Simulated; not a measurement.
Sg IV, 103 electrons, occupied as [Rn] 5f14 6d3. All-electron calculation, scalar-relativistic Kohn-Sham, LDA (Slater exchange, Perdew-Wang correlation), spin-unpolarised, spherical densities, point nucleus. Program: a radial shooting solver on a logarithmic mesh with Libxc functionals.

Normalised radial functions P(r) = r R(r), r in bohr:

r	5p
0.0005511	0.0042
0.000747	0.0067
0.001004	0.0106
0.001361	0.0169
0.001845	0.0269
0.0025	0.0424
0.003388	0.0665
0.004555	0.1016
0.006173	0.1539
0.008367	0.2263
0.01134	0.3179
0.01524	0.4143
0.02066	0.4883
0.028	0.4769
0.03795	0.3040
0.05143	-0.0619
0.06915	-0.4890
0.09371	-0.6739
0.127	-0.2634
0.1721	0.5737
0.2314	0.9462
0.3136	0.1722
0.4251	-1.1292
0.5761	-1.5877
0.7807	-1.0166
1.05	-0.3591
1.423	-0.0641
1.928	-0.0052
2.613	-0.0002
3.513	0.0000
4.761	0.0000
6.453	0.0000

5p: eigenvalue -399.90 eV, 3 radial nodes at r = 0.0492, 0.141, 0.326 bohr, <r> = 0.579 bohr, 90 % of the charge inside 0.821 bohr.

The run behind this took 0.11 s of wall time on one thread (processor not recorded).
